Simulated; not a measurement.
A set of 12 reactions (redistribution), with CCSD(T)/CBS values in kJ/mol:

```tsv
reaction	ΔE
`CS[SiH](O)F` + `NC#C[SiH3]` → `CS[SiH](N)O` + `FC#C[SiH3]`	172.4
`BB[SiH3]` + `F[SiH2]OBS` → `BB[SiH2]F` + `[SiH3]OBS`	27.1
`C[SiH2]BCCl` + `[SiH3]/C=C\S` → `C[SiH2]BS` + `[SiH3]/C=C\CCl`	-101.7
`BB[SiH3]` + `CO[Si](N)(O)[SiH3]` → `OBB[SiH3]` + `CO[SiH](N)[SiH3]`	-1.7
`F[SiH2]O[SiH2]Cl` + `BCBN` → `NBC[SiH2]Cl` + `BO[SiH2]F`	-15.2
`[BH2][SbH][SiH3]` + `CSB[TeH]` → `CSB[SiH3]` + `[BH2][SbH][TeH]`	24.5
`[CH3][AlH][SiH2]Br` + `C#CO[SiH3]` → `C#C[O][AlH][CH3]` + `[SiH3][SiH2]Br`	-65.2
`C[SiH2]BCCl` + `S[S][GeH3]` → `S[SiH2]BCCl` + `C[S][GeH3]`	-53.3
`C[O][Sn]([F])([F])[O]C` + `[OH][Ga]([OH])[OH]` → `C[O][Sn]([OH])([F])[F]` + `C[O][Ga]([OH])[OH]`	2.0
`O[Si@@H](F)N[Si@@H](O)F` + `C[SiH](O)[SiH3]` → `O[SiH](F)[SiH3]` + `C[Si@H](O)N[Si@@H](O)F`	6.2
`[OH][GeH2][GeH3]` + `CC(O)O[SiH3]` → `[OH][GeH]([OH])[GeH3]` + `CCO[SiH3]`	-86.2
`[SeH][SiH2][SeH]` + `[SiH3][CH2][SnH2][Cl]` → `[Cl][SnH2][SeH]` + `[SiH3]C[SiH2][SeH]`	-26.5
```

Program: an electronic-structure code. Geometries: PBE0-D4/def2-TZVP. ΔE: electronic, gas phase. CBS: MP2 limit from def2 TZ/QZ plus the TZ coupled-cluster correction, frozen cores. Double bonds are as drawn, so ΔE can hold a change between cis and trans. Functionals use def2-TZVPP. B3LYP here is the variant with VWN-RPA as its local correlation; programs differ in this. Elements past krypton have def2 core potentials. For Br, Ga, Ge, Sb, Se, Sn, Te outer-core shells are correlated without core-valence functions, which leaves a few kJ/mol of doubt a bond. Scalar relativity is left out up to krypton. Each species was taken in one conformer, which may not be the lowest. Close contacts that the SMILES don't draw, and that count in the energies: Cl···B 2.17 Å in `C[SiH2]BCCl`; Br···Al 2.67 Å in `[CH3][AlH][SiH2]Br`; Cl···B 2.14 Å in `S[SiH2]BCCl`.

Q: Give the mean, mean absolute and largest difference (level minus CCSD(T)/CBS, kJ/mol) for: PBE-D4, r2SCAN-D4, PBE0-D4, B3LYP-D4, ωB97M-V, B2PLYP, B3LYP, SCS-MP2/def2-TZVPP, CCSD/def2-TZVPP, CCSD(T)/def2-TZVPP, MP2/def2-QZVPP, SCS-MP2/def2-QZVPP, MP2/CBS(def2), CCSD/CBS(def2). (An estimate is asked.)

A: Computed: 
| level | mean | mean absolute | largest |
| --- | --- | --- | --- |
| PBE-D4 | 0.4 | 4.3 | 11.0 |
| r2SCAN-D4 | 1.8 | 3.1 | 6.9 |
| PBE0-D4 | 0.2 | 2.6 | 9.1 |
| B3LYP-D4 | -1.0 | 2.8 | -6.7 |
| ωB97M-V | 0.1 | 2.3 | 5.3 |
| B2PLYP | -1.0 | 2.1 | -4.8 |
| B3LYP | -1.8 | 4.1 | -8.7 |
| SCS-MP2/def2-TZVPP | -0.5 | 2.3 | 6.1 |
| CCSD/def2-TZVPP | -0.6 | 1.6 | -5.7 |
| CCSD(T)/def2-TZVPP | 0.0 | 2.0 | 5.3 |
| MP2/def2-QZVPP | 0.8 | 2.7 | 8.7 |
| SCS-MP2/def2-QZVPP | -0.5 | 1.9 | -6.7 |
| MP2/CBS(def2) | 0.7 | 2.7 | -6.9 |
| CCSD/CBS(def2) | -0.6 | 1.4 | -4.3 |

The largest T1 diagnostic in the set is 0.015, for `CSB[SiH3]` (customary mark 0.02).

CCSD(T)/CBS is a level of theory with its own doubt, and the functionals carry their triple-zeta basis error, so these figures describe this set and don't rank the functionals.

Wall-clock times of runs on species here (6 to 15 atoms): PBE-D4/def2-TZVPP single point (46 runs), 1.2 to 10 s each on 2 to 4 threads, plus one NVIDIA H100 GPU for 5 of the runs; B3LYP-D4/def2-TZVPP single point (46 runs), 2.1 to 17 s each on 2 to 4 threads, plus one NVIDIA H100 GPU for 5 of the runs; B97M-V/def2-TZVPP single point (31 runs), 3.2 to 21 s each on 2 to 4 threads, plus one NVIDIA H100 GPU for one of the runs; wB97M-V/def2-TZVPP single point (46 runs), 4.4 to 36 s each on 2 to 4 threads, plus one NVIDIA H100 GPU for 5 of the runs; PBE0-D4/def2-TZVP relaxation (46 runs), 13 s to 7.6 min each on 2 to 4 threads, plus one NVIDIA H100 GPU for 8 of the runs; PBE0-D4/def2-TZVP vibrational analysis (31 runs), 47 s to 5 min each on 2 to 4 threads, plus one NVIDIA H100 GPU for 2 of the runs. They ran on various AMD EPYC, Arm Neoverse and Intel Xeon processors (where recorded). Some hosts and some GPUs were shared with other jobs. The program was a development build.
